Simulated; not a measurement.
cis-NiCl2(CO)2 (NiC₂Cl₂O₂). Total charge 0; singlet. Geometry PBE0-D4/def2-SVP; atoms count from 1.

```xyz
7

C    -1.1946    0.3032   -0.9614
C     0.2107    0.4990    1.4663
Cl    2.1473   -0.9691    0.7333
Cl    0.5092   -1.1969   -2.0966
Ni    0.3116   -0.2541   -0.1598
O    -2.1404    0.6490   -1.4746
O     0.1562    0.9689    2.4928
```

The restricted singlet is unstable towards broken spin symmetry in Hartree–Fock (as tested in another run); at PBE0-D4/def2-TZVP this wasn't settled. No other spin state of charge 0 was run. Another isomer (singlet) lies 0.22 eV lower at PBE0-D4/def2-TZVP; other spin states weren't run for this one.

Question: Estimate the Mulliken populations from the PBE0/def2-TZVP orbitals of the program.

Answer: 
```
atom  charge (e)  d electrons
  C1        0.10            –
  C2        0.10            –
 Cl3       -0.29            –
 Cl4       -0.29            –
 Ni5        0.38         8.68
  O6        0.01            –
  O7        0.01            –
```
Mulliken values and Mayer orders depend strongly on the basis.

Question: And the Mayer bond orders between bonded heavy atoms (over 0.3)?

Answer: C1–Ni5 0.76 (1.79 Å); C2–Ni5 0.76 (1.79 Å); Cl3–Ni5 0.85 (2.16 Å); Cl4–Ni5 0.85 (2.16 Å); C1–O6 2.42 (1.13 Å); C2–O7 2.42 (1.13 Å).
